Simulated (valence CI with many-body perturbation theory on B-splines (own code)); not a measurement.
# E1 line list for Rn⁷²⁺

Computed by valence CI with perturbative core correlation (CI+MBPT): four valence electrons over a frozen Dirac-Fock core [Ne], radial functions for each j: 11 s, 11 p, 10 d, 8 f, 5 g, 2 h, with the one-electron correlation potential Σ1 (screened to all orders), the two-electron term Σ2, the three-electron term Σ3, Breit, model QED; selected single and double excitations, second order for the rest, scaled by the run's own slope (own B-spline code, finite nucleus).

The last digits are not significant, and no measured levels were compared; by estimate large intervals hold to a few tenths of a per cent, small ones and those within an open d or f shell to about a per cent. Among the levels kept, up to 590 cm⁻¹ of a level comes from second order outside the variational space, and about a tenth of that is noise between levels of different J, which matters for small intervals.

Lines 151 to 200 of 548 in falling wavelength, among levels below 3080.7 eV, chosen from the strongest by gf and those to the six lowest levels. Wavelengths and rates use the calculated energies. Electric multipoles are in the length gauge, E1 and E2 with the static RPA response of the core. Weak lines are less certain than strong ones. Lines between different terms over intervals too small for the method are left out, as are lines whose strength nearly cancels. Where a level lies close to another of its J and parity, the split of strength between their lines is uncertain. The highest levels of a list are the least certain.

Levels are named by their leading jj configuration (3d3/2^4 stands for four electrons in 3d with j = 3/2), which in mixed levels can hold well under half, so a name can repeat and another be missing. Letters in brackets count levels of one name in rising energy.

| λ vac (nm) | Upper | Lower | A (s⁻¹) | S (a.u.) with core polarisation | S without |
| --- | --- | --- | --- | --- | --- |
| 2.743 | (3p1/2^2 3d3/2 3d5/2) J=4 | (3p1/2^2 3p3/2 3d3/2) J=3 | 3.93e+11 | 3.60e-02 | 3.64e-02 |
| 2.743 | (3s^2 3p3/2 3d5/2) J=1 | (3s^2 3p3/2^2) J=0 | 6.73e+11 | 2.06e-02 | 2.08e-02 |
| 2.742 | (3s^2 3d3/2 3d5/2) J=2 | (3s^2 3p3/2 3d3/2) J=2 | 2.55e+11 | 1.30e-02 | 1.31e-02 |
| 2.739 | (3p1/2^2 3d3/2 3d5/2) J=1 | (3p1/2^2 3p3/2 3d3/2) J=1 | 2.22e+11 | 6.75e-03 | 6.82e-03 |
| 2.738 | (3s^2 3d3/2 3d5/2) J=2 | (3s^2 3p3/2 3d3/2) J=1 | 4.41e+11 | 2.23e-02 | 2.26e-02 |
| 2.738 | (3p1/2^2 3d5/2^2) J=2 | (3s 3p1/2 3d3/2 3d5/2) J=2 [a] | 1.99e+11 | 1.01e-02 | 1.02e-02 |
| 2.738 | (3s 3p1/2 3d5/2^2) J=3 [a] | (3s 3p1/2 3p3/2 3d5/2) J=2 [b] | 1.19e+11 | 8.46e-03 | 8.54e-03 |
| 2.735 | (3s 3p1/2^2 3d5/2) J=3 | (3s 3p1/2^2 3p3/2) J=2 | 4.80e+11 | 3.39e-02 | 3.42e-02 |
| 2.734 | (3s 3p3/2^2 3d5/2) J=3 [b] | (3s 3p3/2^3) J=2 | 1.50e+11 | 1.06e-02 | 1.07e-02 |
| 2.733 | (3s^2 3p1/2 3d5/2) J=2 | (3s^2 3p1/2 3p3/2) J=1 | 6.18e+11 | 3.12e-02 | 3.15e-02 |
| 2.733 | (3p1/2^2 3p3/2 3d5/2) J=3 | (3p1/2^2 3p3/2^2) J=2 | 6.45e+11 | 4.55e-02 | 4.60e-02 |
| 2.732 | (3s 3p1/2 3p3/2 3d5/2) J=1 [c] | (3s 3p1/2 3p3/2^2) J=1 [a] | 5.11e+11 | 1.54e-02 | 1.56e-02 |
| 2.729 | (3s 3p1/2 3d5/2^2) J=0 | (3s 3p1/2 3p3/2 3d5/2) J=1 [b] | 7.53e+11 | 7.56e-03 | 7.64e-03 |
| 2.727 | (3s 3p3/2^2 3d5/2) J=2 [a] | (3s 3p3/2^3) J=2 | 8.73e+11 | 4.37e-02 | 4.42e-02 |
| 2.727 | (3s 3p1/2 3d3/2 3d5/2) J=4 [a] | (3s 3p1/2 3p3/2 3d3/2) J=3 [a] | 4.47e+11 | 4.03e-02 | 4.07e-02 |
| 2.726 | (3s 3p1/2 3p3/2 3d5/2) J=2 [b] | (3s 3p1/2 3p3/2^2) J=3 | 1.63e+11 | 8.16e-03 | 8.25e-03 |
| 2.723 | (3s 3p1/2 3p3/2 3d5/2) J=2 [c] | (3s 3p1/2 3p3/2^2) J=1 [a] | 6.36e+11 | 3.17e-02 | 3.20e-02 |
| 2.718 | (3s 3p1/2 3d5/2^2) J=2 [a] | (3s 3p1/2 3p3/2 3d5/2) J=3 [a] | 1.78e+11 | 8.80e-03 | 8.90e-03 |
| 2.717 | (3s 3p1/2 3p3/2 3d5/2) J=3 [a] | (3s 3p1/2 3p3/2^2) J=2 [a] | 7.49e+11 | 5.19e-02 | 5.25e-02 |
| 2.716 | (3s 3p1/2 3d3/2 3d5/2) J=2 [c] | (3s 3p1/2 3p3/2 3d3/2) J=1 [b] | 4.00e+11 | 1.98e-02 | 2.00e-02 |
| 2.714 | (3s 3p1/2 3d3/2 3d5/2) J=3 [a] | (3s 3p1/2 3p3/2 3d3/2) J=2 [a] | 5.47e+11 | 3.78e-02 | 3.82e-02 |
| 2.714 | (3s 3p1/2 3d3/2 3d5/2) J=4 [c] | (3s 3p1/2 3p3/2 3d3/2) J=3 [c] | 2.19e+11 | 1.94e-02 | 1.96e-02 |
| 2.713 | (3p1/2^2 3d5/2^2) J=4 | (3s 3p1/2 3d3/2 3d5/2) J=3 [a] | 1.29e+11 | 1.15e-02 | 1.16e-02 |
| 2.713 | (3p1/2^2 3p3/2 3d5/2) J=2 | (3s 3p1/2 3p3/2 3d3/2) J=2 [a] | 2.27e+11 | 1.12e-02 | 1.13e-02 |
| 2.712 | (3s 3p1/2 3d3/2 3d5/2) J=5 | (3s 3p1/2 3p3/2 3d3/2) J=4 | 5.44e+11 | 5.89e-02 | 5.95e-02 |
| 2.711 | (3s 3p1/2 3p3/2 3d5/2) J=3 [d] | (3s 3p1/2 3p3/2^2) J=2 [b] | 7.73e+11 | 5.32e-02 | 5.38e-02 |
| 2.711 | (3s^2 3d3/2 3d5/2) J=1 | (3s^2 3p3/2 3d3/2) J=0 | 3.47e+11 | 1.02e-02 | 1.04e-02 |
| 2.711 | (3s 3p1/2 3d5/2^2) J=3 [a] | (3s 3p1/2 3p3/2 3d5/2) J=4 [b] | 1.12e+11 | 7.68e-03 | 7.77e-03 |
| 2.710 | (3s 3p1/2 3p3/2 3d5/2) J=2 [c] | (3s 3p1/2 3p3/2^2) J=2 [b] | 2.46e+11 | 1.21e-02 | 1.22e-02 |
| 2.708 | (3s 3p1/2 3p3/2 3d5/2) J=1 [b] | (3s 3p1/2 3p3/2^2) J=0 | 3.89e+11 | 1.14e-02 | 1.16e-02 |
| 2.706 | (3p1/2^2 3d3/2 3d5/2) J=3 | (3p1/2^2 3p3/2 3d3/2) J=2 | 2.57e+11 | 1.76e-02 | 1.78e-02 |
| 2.706 | (3s^2 3d3/2 3d5/2) J=1 | (3s^2 3p3/2 3d3/2) J=1 | 3.23e+11 | 9.48e-03 | 9.58e-03 |
| 2.700 | (3s 3p3/2^2 3d5/2) J=2 [c] | (3s 3p3/2^3) J=1 | 1.31e+12 | 6.36e-02 | 6.43e-02 |
| 2.698 | (3s 3p1/2 3d5/2^2) J=1 [b] | (3s 3p1/2 3p3/2 3d5/2) J=2 [c] | 3.07e+11 | 8.91e-03 | 9.01e-03 |
| 2.694 | (3s 3p1/2 3d3/2 3d5/2) J=1 [a] | (3s 3p1/2 3p3/2 3d3/2) J=1 [a] | 2.95e+11 | 8.54e-03 | 8.63e-03 |
| 2.693 | (3s 3p1/2 3d3/2 3d5/2) J=4 [b] | (3s 3p1/2 3p3/2 3d3/2) J=4 | 9.12e+10 | 7.92e-03 | 8.00e-03 |
| 2.691 | (3p1/2^2 3d3/2 3d5/2) J=1 | (3p1/2^2 3p3/2 3d3/2) J=0 | 2.31e+11 | 6.67e-03 | 6.74e-03 |
| 2.689 | (3s 3p1/2 3d5/2^2) J=1 [b] | (3s 3p1/2 3p3/2 3d5/2) J=1 [c] | 2.84e+11 | 8.16e-03 | 8.24e-03 |
| 2.688 | (3s^2 3d3/2 3d5/2) J=4 | (3s^2 3p3/2 3d3/2) J=3 | 6.89e+11 | 5.94e-02 | 6.01e-02 |
| 2.684 | (3s 3p1/2 3d5/2^2) J=3 [a] | (3s 3p1/2 3p3/2 3d5/2) J=3 [b] | 5.57e+11 | 3.72e-02 | 3.76e-02 |
| 2.681 | (3p1/2^2 3d5/2^2) J=0 | (3p1/2^2 3p3/2 3d5/2) J=1 | 6.32e+11 | 6.00e-03 | 6.07e-03 |
| 2.678 | (3s 3p1/2 3d3/2 3d5/2) J=1 [a] | (3s 3p1/2 3p3/2 3d3/2) J=0 [a] | 3.60e+11 | 1.02e-02 | 1.03e-02 |
| 2.677 | (3s^2 3p3/2 3d5/2) J=3 | (3s^2 3p3/2^2) J=2 | 1.21e+12 | 8.03e-02 | 8.12e-02 |
| 2.677 | (3p1/2^2 3d5/2^2) J=4 | (3p1/2^2 3p3/2 3d5/2) J=4 | 2.09e+11 | 1.78e-02 | 1.80e-02 |
| 2.677 | (3s^2 3d5/2^2) J=0 | (3s^2 3p3/2 3d5/2) J=1 | 1.60e+12 | 1.51e-02 | 1.53e-02 |
| 2.673 | (3s 3p1/2 3d3/2 3d5/2) J=2 [a] | (3s 3p1/2 3p3/2 3d3/2) J=1 [a] | 2.76e+11 | 1.30e-02 | 1.31e-02 |
| 2.668 | (3s 3p1/2 3d5/2^2) J=2 [b] | (3s 3p1/2 3p3/2 3d5/2) J=2 [b] | 3.78e+11 | 1.77e-02 | 1.79e-02 |
| 2.656 | (3s 3p1/2 3d3/2 3d5/2) J=4 [c] | (3s 3p1/2 3p3/2 3d3/2) J=3 [b] | 4.01e+11 | 3.34e-02 | 3.38e-02 |
| 2.656 | (3s 3p1/2 3p3/2 3d5/2) J=4 [c] | (3s 3p1/2 3p3/2^2) J=3 | 4.84e+11 | 4.02e-02 | 4.07e-02 |
| 2.653 | (3s 3p1/2 3d5/2^2) J=2 [a] | (3s 3p1/2 3p3/2 3d5/2) J=2 [a] | 8.02e+11 | 3.70e-02 | 3.74e-02 |

Time and hardware: a run of the calculation behind this needed 90 s of wall time on one thread of Arm Neoverse V2. The host was shared, so the time is rough.
